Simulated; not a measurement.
A set of 12 reactions (ligand exchange), with CCSD(T)/CBS values in kJ/mol:

```csv
reaction,ΔE
`B[O][AlH][CH3]` + `O[SiH3]` → `BO[SiH3]` + `[CH3][AlH][OH]`,2.6
`BC1C[SiH2]1` + `[OH][GeH3]` → `B[O][GeH3]` + `C1C[SiH2]1`,-80.1
`O[Si](O)(O)O[SiH2]F` + `CN[SiH2]O` → `CN([SiH2]O)[SiH2]F` + `O[Si](O)(O)O`,47.0
`[SiH3]S[SiH]1CO1` + `CNC` → `CN(C)[SiH3]` + `S[SiH]1CO1`,18.3
`C#CO[CH2][AlH][OH]` + H₂S → `[OH][AlH][SH]` + `C#COC`,-105.3
`C=C[SiH2][SiH2]Cl` + CH₃OH → `CO[SiH2]Cl` + `C=C[SiH3]`,-106.2
`CO[CH2][AlH][OH]` + HCl → `[OH][AlH][Cl]` + `COC`,-193.9
`F[SiH2][NH][AlH2]` + `C=C(S)S` → `C=C(S)S[SiH2]F` + `[NH2][AlH2]`,13.4
`C[SiH](F)[SiH3]` + HCl → `C[SiH](F)Cl` + SiH₄,-120.2
`BN[SiH2]NC` + `N#CO` → `BOC#N` + `CN[SiH2]N`,15.3
`CC[Te]B(O)O` + H–F → `OB(O)F` + `CC[TeH]`,-93.9
`F[Si](F)(F)BCl` + `OC(F)(F)F` → `FC(F)(F)OBCl` + `F[SiH](F)F`,-146.7
```

Isolated molecules relaxed with PBE0-D4/def2-TZVP; ΔE leaves out vibrations. CBS: MP2 limit from def2 TZ/QZ plus the TZ coupled-cluster correction, frozen cores. This one scheme is used for every species. Functionals use def2-TZVPP. B3LYP here is the variant with VWN-RPA as its local correlation; programs differ in this. def2 core potentials past Kr. For Ge, Te outer-core shells are correlated without core-valence functions, which leaves a few kJ/mol of doubt a bond. Scalar relativity is left out up to krypton. One conformer a species, not always the lowest.

(1) Give the mean, mean absolute and largest difference (level minus CCSD(T)/CBS, kJ/mol) for: PBE-D4, PBE0-D4, B3LYP-D4, ωB97M-V, B2PLYP, PBE, r2SCAN, HF/def2-TZVPP, SCS-MP2/def2-TZVPP, CCSD/def2-TZVPP, CCSD(T)/def2-TZVPP, MP2/def2-QZVPP, SCS-MP2/def2-QZVPP, CCSD/CBS(def2). (An estimate is asked.)

The largest T1 diagnostic in the set is 0.016, for `BOC#N` (customary mark 0.02).

CCSD(T)/CBS is a level of theory with its own doubt, and the functionals carry their triple-zeta basis error, so these figures describe this set and don't rank the functionals.

## Answers

(1) Computed: 
| level | mean | mean absolute | largest |
| --- | --- | --- | --- |
| PBE-D4 | 7.2 | 9.8 | 22.5 |
| PBE0-D4 | 4.4 | 6.3 | 16.9 |
| B3LYP-D4 | -1.1 | 3.8 | -12.6 |
| ωB97M-V | -1.5 | 3.5 | -12.1 |
| B2PLYP | -3.7 | 5.6 | -16.4 |
| PBE | 5.7 | 7.9 | 20.3 |
| r2SCAN | 0.2 | 3.0 | -13.4 |
| HF/def2-TZVPP | -13.8 | 20.7 | -49.4 |
| SCS-MP2/def2-TZVPP | -4.1 | 5.2 | -11.5 |
| CCSD/def2-TZVPP | -2.5 | 4.2 | -14.2 |
| CCSD(T)/def2-TZVPP | -0.7 | 2.4 | -6.8 |
| MP2/def2-QZVPP | -2.0 | 4.0 | -9.8 |
| SCS-MP2/def2-QZVPP | -3.9 | 4.9 | -10.9 |
| CCSD/CBS(def2) | -1.9 | 3.1 | -7.4 |

Wall times of runs on species here (2 to 14 atoms): PBE-D4/def2-TZVPP single point (47 runs), 0.2 to 14 s each on 2 to 4 threads, plus one NVIDIA H100 GPU for 3 of the runs; B97M-V/def2-TZVPP single point (42 runs), 0.45 to 16 s each on 2 to 4 threads, plus one NVIDIA H100 GPU for 2 of the runs; PBE0-D4/def2-TZVP relaxation (47 runs), 0.6 s to 3.6 min each on 2 to 4 threads, plus one NVIDIA H100 GPU for 4 of the runs; PBE0-D4/def2-TZVP vibrational analysis (40 runs), 1.2 s to 4.1 min each on 2 to 4 threads, plus one NVIDIA H100 GPU for one of the runs. They ran on various AMD EPYC, Arm Neoverse and Intel Xeon processors (where recorded). Some hosts and some GPUs were shared with other jobs. The program was a development build.
